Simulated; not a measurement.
The numbers below are computed, except where a source is named.
Sr4+, 34 electrons, occupied as [Ar] 3d10 4s2 4p3 4f1 (not the ground configuration).

Level of theory: scalar-relativistic Kohn-Sham, PBE, spin-polarised, spherical densities, point nucleus; open shells are filled with parallel spins first (spin-orbit coupling, left out, can overturn this in heavy ions) (a radial shooting solver on a logarithmic mesh with Libxc functionals).

Energy parts (eV):
part                       energy
total                  -86356.494
kinetic                 88564.335
electron-nucleus      -206149.345
Hartree                 34039.618
exchange-correlation    -2811.101

Orbitals (lengths in bohr, moments of r in powers of bohr; <r^-3> diverges for s and p1/2; r(max) is where P^2 peaks):
orbital  occ.  eigenvalue (eV)   <1/r>   r(max)   <r^-3>
1s up       1        -15995.79   39.00  0.02553        -
1s down     1        -15995.40   39.00  0.02553        -
2s up       1        -2215.021   8.704   0.1451        -
2s down     1        -2214.802   8.704   0.1451        -
2p up       3        -1974.725   8.498   0.1160     1804
2p down     3        -1974.354   8.498   0.1160     1803
3s up       1        -389.6523   2.922   0.4355        -
3s down     1        -389.1473   2.922   0.4356        -
3p up       3        -312.0270   2.767   0.4303    280.0
3p down     3        -311.4543   2.768   0.4305    280.1
3d up       5        -183.8468   2.515   0.3759    35.47
3d down     5        -183.1886   2.520   0.3759    35.60
4s up       1         -91.5213   1.051    1.160        -
4s down     1         -86.9641   1.060    1.150        -
4p up       3         -71.5411  0.9423    1.262    39.48
4p down     0         -66.9080  0.9433    1.254    39.89
4d up       0         -42.6008  0.7324    1.543    3.597
4d down     0         -38.3971  0.7144    1.567    3.396
5s up       0         -34.3629  0.4778    2.648        -
5p up       0         -28.3976  0.4240    2.981    9.689
4f up       1         -20.7216  0.4129    2.432   0.1364
5f up       0         -12.2232  0.2427    5.720  0.06594

The highest occupied level is 4f up at -20.722 eV. The configuration is held as typed, so some empty levels lie below it. Spin moment in Bohr magnetons: 4.

Run time: the calculation behind this took 0.19 s of wall time on one thread of Arm Neoverse V2. The host was shared with other jobs.
